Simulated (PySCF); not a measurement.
Members of one family of related compounds. Computed with PySCF, TDDFT CAM-B3LYP/def2-SVPD, vertical, gas phase, core orbitals frozen in the response. Geometries: PBE0-D3(BJ)/def2-SVP; one conformer of each isolated species. Triplets are in the Tamm–Dancoff approximation. 'Strongest' means the level of largest summed f among the lowest 10 singlets; it needn't be the same kind of state in each.

Question: Rank by computed LUMO energy, lowest first.
A. `C[N+]1(C)[AlH2-][CH2]C[C@H]1C#C`
B. `C[N+]1(C)[AlH2-][CH2]C[C@@H]1O[SiH3]`
C. `C[N+]1(C)[AlH2-][CH2]C[C@@H]1B(F)F`
D. `C[N+]1(C)[AlH2-][CH2]C[C@H]1B(O)O`

Answer: D (0.30 eV), C (0.55 eV), B (0.83 eV), A (0.95 eV).

```tsv
SMILES	LUMO (eV)	S1 (eV)	first f ≥ 0.01 (nm)	α (au)	f (S1)	strongest (eV)	S1 mainly
C[N+]1(C)[AlH2-][CH2]C[C@H]1B(O)O	0.30	6.18	201	114.7	0.016	7.05	H→L (65%)
C[N+]1(C)[AlH2-][CH2]C[C@@H]1B(F)F	0.55	6.24	187	106.2	0.004	7.35	H→L (66%)
C[N+]1(C)[AlH2-][CH2]C[C@@H]1O[SiH3]	0.83	6.54	190	124.1	0.011	7.07	H→L (67%)
C#C[C@@H]1C[CH2][AlH2-][N+]1(C)C	0.95	6.32	193	115.8	0.001	7.21	H-2→L+1 (37%)
```

H and L stand for HOMO and LUMO.

- `C[N+]1(C)[AlH2-][CH2]C[C@H]1B(O)O`: Löwdin shares by element: HOMO carbon 50% or more, aluminium 21%, hydrogen 6% or more (atoms not listed hold the other 24%); LUMO boron 39%, oxygen 23%, hydrogen 6% or more (atoms not listed hold the other 31%).
- `C[N+]1(C)[AlH2-][CH2]C[C@@H]1B(F)F`: Löwdin shares by element: HOMO carbon 50% or more, aluminium 21%, hydrogen 6% or more (atoms not listed hold the other 23%); LUMO boron 38%, fluorine 15%, aluminium 6% (atoms not listed hold the other 40%).
- `C[N+]1(C)[AlH2-][CH2]C[C@@H]1O[SiH3]`: Löwdin shares by element: HOMO carbon 49% or more, aluminium 21%, hydrogen 7% or more (atoms not listed hold the other 23%); LUMO silicon 18%, aluminium 12%, hydrogen 12% or more (atoms not listed hold the other 58%).
- `C#C[C@@H]1C[CH2][AlH2-][N+]1(C)C`: Löwdin shares by element: HOMO carbon 50% or more, aluminium 21%, hydrogen 6% or more (atoms not listed hold the other 24%); LUMO carbon 24% or more, aluminium 22% (atoms not listed hold the other 54%).


Cost: 4 timed runs behind this (TDDFT CAM-B3LYP/def2-SVPD; inputs of 23 to 25 atoms) took 5.6 to 13 min of wall time each, on one thread of various Arm Neoverse processors. The hosts were shared with other jobs, which can slow a run.
